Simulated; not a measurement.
Values are calculated unless marked as measured or tabulated.
Species: Co+. Configuration: [Ar] 3d8 (the NIST ground configuration). Level of theory: scalar-relativistic Kohn-Sham, PBE, spin-unpolarised, spherical densities, point nucleus (a radial shooting solver on a logarithmic mesh with Libxc functionals).

Normalised radial functions P(r) = r R(r), r in bohr:

```
   r/bohr * 2p, o 3p (the largest magnitude, 2.05, reaches the edge; | marks zero, & curves that meet)
 0.002819                             &
 0.003255                             &
 0.003729                             &
 0.004307                             &
 0.004934                             &
 0.005653                             &
 0.006529                             &
  0.00748                             &
 0.008639                             o*
 0.009897                             o*
  0.01143                             o*
   0.0131                             o*
    0.015                             |&
  0.01733                             |o*
  0.01985                             |o*
  0.02293                             |o *
  0.02627                             |o  *
  0.03033                             | o  *
  0.03475                             | o   *
  0.03982                             |  o   *
  0.04598                             |  o     *
  0.05268                             |   o      *
  0.06084                             |    o       *
   0.0697                             |     o        *
   0.0805                             |     o           *
  0.09223                             |      o            *
   0.1057                             |       o              *
    0.122                             |       o                *
   0.1398                             |       o                 *
   0.1615                             |       o                  *
    0.185                             |      o                   *
   0.2136                             |    o                    *
   0.2448                             |  o                    *
   0.2804                             o                    *
   0.3238                          o  |                 *
    0.371                       o     |             *
   0.4285                   o         |         *
   0.4909                o            |      *
   0.5669              o              |   *
   0.6495             o               |  *
   0.7442              o              |*
   0.8594               o             |*
   0.9846                 o           *
    1.137                   o         *
    1.303                     o       *
    1.505                        o    *
    1.724                         o   *
    1.975                           o *
    2.281                            o*
    2.613                            o*
    3.018                             &
    3.457                             &
    3.993                             &
    4.574                             &
    5.241                             &
    6.053                             &
    6.934                             &
    8.008                             &
    9.175                             &
     10.6                             &
    12.14                             &
```

2p: eigenvalue -772.49 eV, 0 radial nodes, <r> = 0.225 bohr, 90 % of the charge inside 0.368 bohr. 3p: eigenvalue -69.019 eV, 1 radial node at r = 0.284 bohr, <r> = 0.824 bohr, 90 % of the charge inside 1.28 bohr.

Cost: the calculation behind this took 0.09 s (wall time) on one thread (processor not recorded).
